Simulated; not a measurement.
Species: Ra81+. Configuration: [He] 2s2 2p3. Calculated with a radial shooting solver on a logarithmic mesh with Libxc functionals: scalar-relativistic Kohn-Sham, r2SCAN, spin-polarised, spherical densities, finite nucleus; open shells are filled with parallel spins first (spin-orbit coupling, left out, can overturn this in heavy ions); meta-GGA in the generalised Kohn-Sham scheme; Fermi nuclear charge, rms radius 5.7211 fm.

Unscreened Slater integrals over Kohn-Sham orbitals (hartree). They are taken over the spin-up orbitals. Empty in this configuration: 3s.

\begin{tabular}{lr}
integral & value \\ \hline
F0(2p,2p) & 16.732 \\
F2(2p,2p) & 7.9022 \\
F0(2p,2s) & 15.776 \\
G1(2p,2s) & 9.1026 \\
F0(2p,1s) & 22.832 \\
G1(2p,1s) & 4.4279 \\
F0(2p,3s) & 8.2441 \\
G1(2p,3s) & 0.89622 \\
F0(2s,2s) & 15.200 \\
F0(2s,1s) & 21.701 \\
G0(2s,1s) & 2.3575 \\
F0(2s,3s) & 8.1245 \\
G0(2s,3s) & 0.73095 \\
F0(1s,1s) & 65.890 \\
F0(1s,3s) & 9.6964 \\
G0(1s,3s) & 0.56878 \\
F0(3s,3s) & 6.3248 \\
\end{tabular}

Derived for the open shells (J is the average intra-shell exchange parameter used in DFT+U). 2p: J = F2/5 = 1.580 hartree.

The calculation behind this took 0.1 s (wall time) on one thread (processor not recorded).
